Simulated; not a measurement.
The osmium ion Os3+, configuration [Xe] 4f14 5d5. Calculated with a radial shooting solver on a logarithmic mesh with Libxc functionals: scalar-relativistic Kohn-Sham, PBE, spin-polarised, spherical densities, point nucleus; open shells are filled with parallel spins first (spin-orbit coupling, left out, can overturn this in heavy ions).

Normalised radial functions P(r) = r R(r), r in bohr:

```
   r/bohr * 5s down, o 5p down, + 5d up (the largest magnitude, 1.16, reaches the edge; | marks zero, & curves that meet)
  0.00161                             & *
 0.002165                             &  *
 0.002934                             &  *
 0.003944                             &   *
 0.005303                             +o  *
  0.00713                             +o   *
 0.009585                             + o  *
  0.01289                             +  o*
  0.01733                             + * o
   0.0233                            *|+   o
  0.03132                         *   |+    o
  0.04245                      *      | +   o
  0.05707                      *      |   &
  0.07673                           * o    +
   0.1032                       o     |    *+
   0.1387                    o        |    +    *
   0.1865                       o     | +   *
   0.2507                      *  +   |    o
   0.3371              *     +        |            o
   0.4532                     +*      |        o
   0.6142                      o      |+           *
   0.8257       o                     |           +              *
     1.11    o                        |                  +     *
    1.493            o                |            *      +
    2.007                     o       |   *          +
    2.698                           o |*      +
    3.627                             &  +
    4.877                             &+
    6.557                             &
```

5s down: eigenvalue -120.52 eV, 4 radial nodes at r = 0.0210, 0.0840, 0.218, 0.509 bohr, <r> = 0.999 bohr, 90 % of the charge inside 1.43 bohr. 5p down: eigenvalue -79.158 eV, 3 radial nodes at r = 0.0764, 0.221, 0.547 bohr, <r> = 1.15 bohr, 90 % of the charge inside 1.68 bohr. 5d up: eigenvalue -36.458 eV, 2 radial nodes at r = 0.203, 0.601 bohr, <r> = 1.60 bohr, 90 % of the charge inside 2.41 bohr.

Timing: the run behind this took 0.33 s (wall time) on one thread (processor not recorded).
